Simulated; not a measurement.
Initial-state core-level shifts of the neptunium ion Np+ when its valence configuration changes from [Rn] 5f4 6d1 7s1. All-electron calculation, Dirac Kohn-Sham, PBEsol, spin-unpolarised, spherical densities, point nucleus; open shells fill j = l - 1/2 first. Program: a radial shooting solver on a logarithmic mesh with Libxc functionals. Shifts are changes of the shell-averaged eigenvalues in eV (positive: less bound).

| valence | 2p | 3d | 5p | 5d |
|---|---|---|---|---|
| 5f2 6d1 7s1 7p2 | -15.442 | -16.235 | -15.428 | -14.803 |
| 5f4 7s2 | -1.514 | -1.492 | -1.486 | -1.506 |
| 5f4 6d0.5 7s1 7p0.5 | -1.231 | -1.219 | -1.219 | -1.229 |
| 5f3.5 6d1 7s1.5 | -3.078 | -3.246 | -3.115 | -2.991 |
| 5f3 6d2 7s1 | -4.700 | -5.076 | -4.792 | -4.511 |
| 5f3.5 6d1.5 7s1 | -2.291 | -2.470 | -2.344 | -2.212 |
| 5f4.5 6d0.5 7s1 | +2.153 | +2.313 | +2.218 | +2.103 |
| 5f2.5 6d2 7s1.5 | -8.080 | -8.661 | -8.172 | -7.731 |
| 5f5 6d1 | +5.298 | +5.575 | +5.427 | +5.241 |

Time and hardware: 10 timed runs behind this needed 0.22 to 0.25 s of wall time each (median 0.23 s), on one thread (processor not recorded).
